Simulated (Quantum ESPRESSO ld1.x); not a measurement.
Coulomb parameter of the 5f shell of the mendelevium ion Md+ in the model configuration [Rn] 5f12 6d1 7s1, as a second difference U = [E(n + 1) + E(n - 1) - 2 E(n)] / (1)^2 with all orbitals relaxed. "Bare": the charge of the atom changes with n. "Screened": the 6d shell takes up the change at fixed total charge, which measures U(5f,5f) + U(6d,6d) - 2 U(5f,6d). All-electron calculation, scalar-relativistic Kohn-Sham, PBE, spin-unpolarised, spherical densities, point nucleus. Program: ld1.x of Quantum ESPRESSO 7.5.

\begin{tabular}{lrr}
case & configuration & E - E(n) (eV) \\ \hline
start & [Rn] 5f12 6d1 7s1 & 0.000 \\
bare +1 & [Rn] 5f13 6d1 7s1 & -11.077 \\
bare -1 & [Rn] 5f11 6d1 7s1 & 24.314 \\
screened +1 & [Rn] 5f13 7s1 & -7.970 \\
screened -1 & [Rn] 5f11 6d2 7s1 & 11.471 \\
\end{tabular}

U(bare) = 13.237 eV, U(screened by 6d) = 3.501 eV, against the Slater integral F0(5f,5f) = 23.809 eV with frozen orbitals.

Run times: 5 timed runs behind this needed 0.79 to 0.93 s of wall time each (median 0.8 s), on one thread (processor not recorded).
